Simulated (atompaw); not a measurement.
Building the PAW (atompaw) potential for Sn (Z = 50) (LDA (PW92), scalar-relativistic).

atompaw 4.2.0.5 was run on this input:

```
Sn 50
LDA-PW scalarrelativistic loggrid 1500 logderivrange -3 5 201
5 5 4 0 0 0
5 1 1
0 0 0
c
c
c
c
v
c
c
c
v
c
c
2
2.70 2.45 2.20 2.20
y
-0.9
n
y
-0.15
n
y
0.05
y
2.05
n
bloechl besselshape
3 0 troulliermartins
PWSCFOUT
UPFDX 0.0125d0 UPFXMIN -7.d0 UPFZMESH 50.d0
END
```

Command:

```bash
atompaw < Sn.input > Sn.log
```

Resulting log (summary file):

```
Completed calculations for Sn (AE)

 Exchange-correlation type: LDA, Perdew-Wang correlation

 Radial integration grid is logarithmic
 r0 =   1.7396511E-04 h =   8.6982553E-03   n =      1500 rmax =   8.0000000E+01

 Scalar relativistic calculation

 AEatom converged in  25 iterations
   nz     =  50.00
   delta  =       5.632713739289E-17

 All Electron Orbital energies:
  n  l      occupancy      energy
  1  0      2.0000000E+00 -2.1305987E+03
  2  0      2.0000000E+00 -3.2221465E+02
  3  0      2.0000000E+00 -6.2618126E+01
  4  0      2.0000000E+00 -1.0415978E+01
  5  0      2.0000000E+00 -1.3345491E+00
  2  1      6.0000000E+00 -2.8949002E+02
  3  1      6.0000000E+00 -5.1923351E+01
  4  1      6.0000000E+00 -7.1749893E+00
  5  1      1.0000000E+00 -7.7314145E-01
  3  2      1.0000000E+01 -3.5408675E+01
  4  2      1.0000000E+01 -2.4939886E+00

 Total energy
   Total                    :   -12343.21274991262726

 ---
 Completed calculations for Sn (SC)

 Exchange-correlation type: LDA, Perdew-Wang correlation

 Radial integration grid is logarithmic
 r0 =   1.7396511E-04 h =   8.6982553E-03   n =      1500 rmax =   8.0000000E+01

 Scalar relativistic calculation

 SCatom converged in   2 iterations
   nz     =  50.00
   delta  =       4.911153046057E-17

 Valence Electron Orbital energies:
  n  l      occupancy      energy
   5  0      2.0000000E+00 -1.3345491E+00
   5  1      1.0000000E+00 -7.7314145E-01

 Total energy
   Total                    :   -12343.21274991038626
   Valence                  :     -322.32179634642762

 PAW parameters:
       lmax =            2
         rc =    2.7137824812954361
        irc =         1111
   rc_shape =    2.4661449116328198
    rc_vloc =    2.2024500578370318
    rc_core =    2.2024500578370318
   Vloc: Norm-conserving Troullier-Martins with l= 3;e=   0.0000E+00
   Projector type: Bloechl + Gram-Schmidt ortho.
   Bessel compensation charge shape zeroed at   2.4661E+00

 Number of basis functions     6
 No.   n  nodes  l      Energy         Cp coeff         Occ
  1    5    4    0   -0.1334549E+01 -0.1524438E+02  0.2000000E+01
  2  999    5    0   -0.9000000E+00 -0.4516379E+01  0.0000000E+00
  3    5    3    1   -0.7731414E+00 -0.1154176E+02  0.1000000E+01
  4  999    4    1   -0.1500000E+00  0.1529152E+00  0.0000000E+00
  5  999    2    2    0.5000000E-01 -0.1140662E+02  0.0000000E+00
  6  999    3    2    0.2050000E+01  0.3389576E+01  0.0000000E+00

 Eigenvalues of overlap operator (in the basis of projectors):
    1        6.92645398E-05
    2        2.87566885E-03
    3        1.28300563E-01
    4        1.90870209E-01
    5        6.31798980E-01
    6        4.26131723E+00

 Orbital leakage outside PAW augmentation regions
   orb  is_core?  %out_of_sphere
   1 0    T           0.00
   2 0    T           0.00
   3 0    T           0.00
   4 0    T           0.00
   5 0    F          26.66
   2 1    T          -0.00
   3 1    T           0.00
   4 1    T           0.01
   5 1    F          50.94
   3 2    T           0.00
   4 2    T           0.65

 Summary of PAW energies
   Total valence energy     :   -322.32179803089701
   Smooth energy            :    -36.59996577813002
   One center               :   -285.72183225276700
   Smooth kinetic           :     11.21958749037174
   Vloc energy              :    -40.56587034515007
   Smooth exch-corr         :    -12.10836233311450
   One-center xc            :   -306.22607357810807
```

Note: ghost states, extra bound levels that the all-electron valence spectrum of the same l lacks: s at -24.9 eV, d at -14.0 eV, p at -13.9 eV. A true bound ghost makes a file unfit for plane-wave use.

The run took about 2.4 s on one core of a shared server CPU.
